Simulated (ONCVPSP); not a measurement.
# LDA (Perdew-Zunger) ONCV dataset for radium (Ra), scalar-relativistic all-electron reference.

| Property | Result |
| --- | --- |
| Element | radium (Ra) |
| Generator | ONCVPSP 4.0.1 |
| Type | optimised norm-conserving Vanderbilt (ONCV) |
| Functional | LDA (Perdew-Zunger) |
| Relativity | scalar-relativistic |
| Frozen core | [Xe] 4f14 5d10 |
| Valence charge | 10 |
| Reference configuration | 6s2 6p6 7s1.5 (charge +0.5) |
| Partial waves | 6s+7s: rc 2.85 bohr, ncon 5, nbas 10, qcut 3.6 1/bohr, 2 projectors; 6p: rc 2.85 bohr, ncon 3, nbas 6, qcut 3.7 1/bohr, 2 projectors, debl 2.3 Ha; d scattering state at 0.26 Ha: rc 2.30 bohr, ncon 3, nbas 6, qcut 4.3 1/bohr, 2 projectors, debl 0.8 Ha |
| Local potential | polynomial inside 1.90 bohr (lpopt 5, dvloc0 0 Ha) |
| Core correction | none |

In the d channel the program set the typed energies aside and used 0.050, 0.850 Ha.

All-electron outer shells of the reference configuration (LDA (Perdew-Zunger), scalar-relativistic, ld1.x):

| shell | level (eV) | outermost node (bohr) | outermost maximum (bohr) |
| --- | --- | --- | --- |
| 6s | -37.93 | 0.86 | 1.51 |
| 6p | -19.42 | 0.98 | 1.84 |
| 7s | -5.62 | 1.99 | 3.90 |

Question: Estimate the cutoffs (Ha) at which the residual kinetic energy of the hardest occupied pseudo-wave falls to 1 and 0.1 mHa per electron.

Answer: 5.1 Ha and 9.3 Ha.

Question: Does the potential have ghost states?

Answer: No bound ghost flagged; GHOST(+) flagged for s at 29.1 eV, p at 86.5 eV.

Question: Tests: 6s2 6p6 7s2; 6s2 6p6 7s1; 6s2 6p6 7s0; 6s2 6p6 7s0 7p1. Which has the largest error in its energy relative to the reference configuration, and how large is it?

Answer: 6s2 6p6 7s0 7p1, with +6.7 meV (all-electron minus pseudo) on +6.58 eV.

The ONCVPSP run behind this took 3.5 s (wall time) on one thread (processor not recorded).
